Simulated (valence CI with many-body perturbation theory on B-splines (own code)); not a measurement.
**E1 line list for Mt V**

Method: valence CI with perturbative core correlation (CI+MBPT): five valence electrons over a frozen Dirac-Fock core [Rn] 5f14, radial functions for each j: 7 s, 7 p, 8 d, 6 f, 4 g, 1 h, with the one-electron correlation potential Σ1, the two-electron term Σ2, the three-electron term Σ3, Breit, model QED; selected CI, second order for the rest (own B-spline code, finite nucleus).

No measured spectrum was set against this ion. As an estimate, terms of the open shell hold to 2 to 4 % of their energy, and close levels can change places; different configurations can be misplaced against each other by 1,000 to 8,000 cm⁻¹. Among the levels kept, up to 2000 cm⁻¹ of a level comes from second order outside the variational space, and about a tenth of that is noise between levels of different J, which matters for small intervals.

Lines 51 to 100 of 562 in falling wavelength, among levels below 20.401 eV, chosen from the strongest by gf and those to the six lowest levels. Wavelengths and rates use the calculated energies, so an error of 2000 cm⁻¹ moves a line at 1492 Å by 3 % and its rate by three times that or more. Electric multipoles are in the length gauge, E1 and E2 with the static RPA response of the core. Weak lines are less certain than strong ones. Lines between different terms over intervals too small for the method are left out, as are lines whose strength nearly cancels. Where a level lies close to another of its J and parity, the split of strength between their lines is uncertain. The highest levels of a list are the least certain.

Levels are named by their leading jj configuration (3d3/2^4 stands for four electrons in 3d with j = 3/2), which in mixed levels can hold well under half, so a name can repeat and another be missing. Letters in brackets count levels of one name in rising energy.

| λ vac (Å) | Upper | Lower | A (s⁻¹) | S (a.u.) |
| --- | --- | --- | --- | --- |
| 1492 | (6d3/2 6d5/2^3 7p1/2) J=7/2 [b] | (6d3/2^2 6d5/2 7s^2) J=7/2 | 4.15e+07 | 5.44e-01 |
| 1491 | (6d3/2 6d5/2^3 7p1/2) J=13/2 | (6d3/2 6d5/2^3 7s) J=11/2 [b] | 2.57e+08 | 5.89e+00 |
| 1490 | (6d3/2^2 6d5/2^2 7p1/2) J=9/2 [e] | (6d3/2^2 6d5/2 7s^2) J=9/2 | 3.82e+07 | 6.24e-01 |
| 1484 | (6d3/2 6d5/2^3 7p1/2) J=5/2 [b] | (6d3/2 6d5/2^3 7s) J=7/2 [c] | 7.39e+07 | 7.15e-01 |
| 1476 | (6d3/2^2 6d5/2^2 7p1/2) J=9/2 [a] | (6d3/2^2 6d5/2^2 7s) J=11/2 [a] | 5.30e+07 | 8.41e-01 |
| 1462 | (6d3/2^2 6d5/2^2 7p1/2) J=7/2 [b] | (6d3/2^2 6d5/2^2 7s) J=7/2 [a] | 8.02e+07 | 9.90e-01 |
| 1460 | (6d3/2 6d5/2^3 7p1/2) J=3/2 [a] | (6d3/2 6d5/2^3 7s) J=1/2 [b] | 7.68e+07 | 4.71e-01 |
| 1454 | (6d3/2^2 6d5/2^2 7p1/2) J=7/2 [e] | (6d3/2^2 6d5/2^2 7s) J=7/2 [d] | 7.81e+07 | 9.49e-01 |
| 1453 | (6d3/2^2 6d5/2^2 7p1/2) J=11/2 [a] | (6d3/2^2 6d5/2^2 7s) J=13/2 | 5.89e+07 | 1.07e+00 |
| 1447 | (6d3/2 6d5/2^3 7p1/2) J=5/2 [a] | (6d3/2 6d5/2^3 7s) J=3/2 [b] | 5.42e+07 | 4.87e-01 |
| 1441 | (6d3/2^2 6d5/2^2 7p1/2) J=5/2 [b] | (6d3/2^2 6d5/2^2 7s) J=7/2 [b] | 8.26e+07 | 7.32e-01 |
| 1438 | (6d3/2^3 6d5/2 7p1/2) J=5/2 [a] | (6d3/2^3 6d5/2 7s) J=7/2 [a] | 6.10e+07 | 5.38e-01 |
| 1435 | (6d3/2^3 6d5/2 7p1/2) J=1/2 | (6d3/2^3 6d5/2 7s) J=3/2 [a] | 1.73e+08 | 5.03e-01 |
| 1419 | (6d3/2^2 6d5/2^2 7p1/2) J=9/2 [c] | (6d3/2^2 6d5/2^2 7s) J=9/2 [d] | 4.35e+07 | 6.14e-01 |
| 1419 | (6d3/2^2 6d5/2^2 7p1/2) J=7/2 [f] | (6d3/2^2 6d5/2^2 7s) J=9/2 [e] | 1.14e+08 | 1.28e+00 |
| 1418 | (6d3/2^3 6d5/2 7p1/2) J=7/2 [b] | (6d3/2^3 6d5/2 7s) J=7/2 [b] | 6.33e+07 | 7.12e-01 |
| 1410 | (6d3/2^2 6d5/2^2 7p1/2) J=3/2 [d] | (6d3/2^2 6d5/2^2 7s) J=5/2 [e] | 1.32e+08 | 7.29e-01 |
| 1407 | (6d3/2^2 6d5/2^2 7p1/2) J=3/2 [c] | (6d3/2^2 6d5/2^2 7s) J=5/2 [b] | 8.29e+07 | 4.56e-01 |
| 1406 | (6d3/2^2 6d5/2^2 7p1/2) J=5/2 [b] | (6d3/2^2 6d5/2^2 7s) J=3/2 [a] | 5.24e+07 | 4.31e-01 |
| 1404 | (6d3/2^2 6d5/2 7s 7p1/2) J=11/2 | (6d3/2^2 6d5/2^2 7s) J=9/2 [e] | 3.90e+07 | 6.40e-01 |
| 1402 | (6d3/2 6d5/2^3 7p1/2) J=9/2 [b] | (6d3/2 6d5/2^3 7s) J=7/2 [b] | 3.13e+07 | 4.27e-01 |
| 1402 | (6d3/2^2 6d5/2^2 7p1/2) J=9/2 [d] | (6d3/2^2 6d5/2^2 7s) J=9/2 [e] | 1.45e+08 | 1.98e+00 |
| 1402 | (6d3/2^4 7p1/2) J=1/2 | (6d3/2^4 7s) J=1/2 | 4.84e+08 | 1.32e+00 |
| 1397 | (6d3/2 6d5/2^3 7p1/2) J=11/2 [b] | (6d3/2 6d5/2^3 7s) J=11/2 [b] | 1.16e+08 | 1.88e+00 |
| 1396 | (6d3/2^2 6d5/2^2 7p1/2) J=9/2 [b] | (6d3/2^2 6d5/2^2 7s) J=9/2 [b] | 4.03e+07 | 5.42e-01 |
| 1394 | (6d3/2^2 6d5/2^2 7p1/2) J=7/2 [d] | (6d3/2^2 6d5/2^2 7s) J=5/2 [a] | 4.84e+07 | 5.18e-01 |
| 1393 | (6d3/2 6d5/2^3 7p1/2) J=9/2 [a] | (6d3/2 6d5/2^3 7s) J=11/2 [a] | 8.63e+07 | 1.15e+00 |
| 1389 | (6d3/2^2 6d5/2^2 7p1/2) J=9/2 [a] | (6d3/2^2 6d5/2^3) J=9/2 [b] | 5.12e+07 | 6.77e-01 |
| 1389 | (6d3/2^3 6d5/2 7p1/2) J=7/2 [a] | (6d3/2^3 6d5/2 7s) J=7/2 [a] | 9.30e+07 | 9.84e-01 |
| 1386 | (6d3/2^3 6d5/2 7p3/2) J=7/2 [b] | (6d3/2^2 6d5/2 7s^2) J=9/2 | 5.10e+07 | 5.37e-01 |
| 1386 | (6d3/2^2 6d5/2^2 7p1/2) J=11/2 [a] | (6d3/2^2 6d5/2^2 7s) J=11/2 [a] | 2.61e+08 | 4.12e+00 |
| 1382 | (6d3/2^2 6d5/2^2 7p1/2) J=13/2 | (6d3/2^2 6d5/2^2 7s) J=13/2 | 2.82e+08 | 5.15e+00 |
| 1377 | (6d3/2^2 6d5/2^2 7p1/2) J=7/2 [a] | (6d3/2^2 6d5/2^2 7s) J=9/2 [a] | 8.42e+07 | 8.67e-01 |
| 1377 | (6d3/2^2 6d5/2^2 7p1/2) J=5/2 [a] | (6d3/2^2 6d5/2^3) J=7/2 [b] | 6.15e+07 | 4.75e-01 |
| 1372 | (6d3/2^2 6d5/2^2 7p1/2) J=3/2 [a] | (6d3/2^2 6d5/2^3) J=5/2 [c] | 9.20e+07 | 4.69e-01 |
| 1371 | (6d3/2^2 6d5/2^2 7p1/2) J=11/2 [b] | (6d3/2^2 6d5/2^2 7s) J=11/2 [b] | 1.11e+08 | 1.70e+00 |
| 1370 | (6d3/2 6d5/2^3 7p1/2) J=11/2 [a] | (6d3/2 6d5/2^3 7s) J=13/2 | 2.25e+08 | 3.44e+00 |
| 1370 | (6d3/2^3 6d5/2 7p1/2) J=7/2 [a] | (6d3/2^3 6d5/2 7s) J=9/2 | 1.10e+08 | 1.11e+00 |
| 1369 | (6d3/2^2 6d5/2^2 7p1/2) J=7/2 [c] | (6d3/2^2 6d5/2^2 7s) J=7/2 [b] | 7.45e+07 | 7.55e-01 |
| 1369 | (6d3/2^3 6d5/2 7p1/2) J=9/2 | (6d3/2^3 6d5/2 7s) J=9/2 | 2.32e+08 | 2.94e+00 |
| 1366 | (6d3/2^3 6d5/2 7p1/2) J=3/2 [a] | (6d3/2^3 6d5/2 7s) J=3/2 [a] | 1.93e+08 | 9.69e-01 |
| 1365 | (6d3/2^2 6d5/2^2 7p1/2) J=7/2 [a] | (6d3/2^3 6d5/2 7s) J=5/2 [b] | 3.97e+07 | 3.99e-01 |
| 1357 | (6d3/2^2 6d5/2^2 7p1/2) J=5/2 [c] | (6d3/2^2 6d5/2^2 7s) J=7/2 [a] | 9.44e+07 | 6.99e-01 |
| 1356 | (6d3/2^2 6d5/2^2 7p1/2) J=11/2 [b] | (6d3/2^2 6d5/2^2 7s) J=9/2 [c] | 4.31e+07 | 6.36e-01 |
| 1351 | (6d3/2^2 6d5/2^2 7p1/2) J=9/2 [d] | (6d3/2^2 6d5/2^2 7s) J=7/2 [d] | 6.01e+07 | 7.32e-01 |
| 1349 | (6d3/2^2 6d5/2^2 7p1/2) J=9/2 [e] | (6d3/2 6d5/2^3 7s) J=11/2 [a] | 5.79e+07 | 7.01e-01 |
| 1349 | (6d3/2^2 6d5/2^2 7p1/2) J=9/2 [a] | (6d3/2^2 6d5/2^2 7s) J=9/2 [a] | 1.70e+08 | 2.06e+00 |
| 1347 | (6d3/2^2 6d5/2^2 7p1/2) J=5/2 [a] | (6d3/2^2 6d5/2^3) J=5/2 [c] | 9.85e+07 | 7.13e-01 |
| 1346 | (6d3/2^2 6d5/2^2 7p1/2) J=7/2 [d] | (6d3/2^2 6d5/2^2 7s) J=7/2 [b] | 5.81e+07 | 5.60e-01 |
| 1346 | (6d3/2^3 6d5/2 7p1/2) J=1/2 | (6d3/2^3 6d5/2^2) J=3/2 [a] | 3.35e+08 | 8.07e-01 |

The run behind this took 15 min on one thread of Arm Neoverse V1. The host was shared with other jobs, which can slow a run.
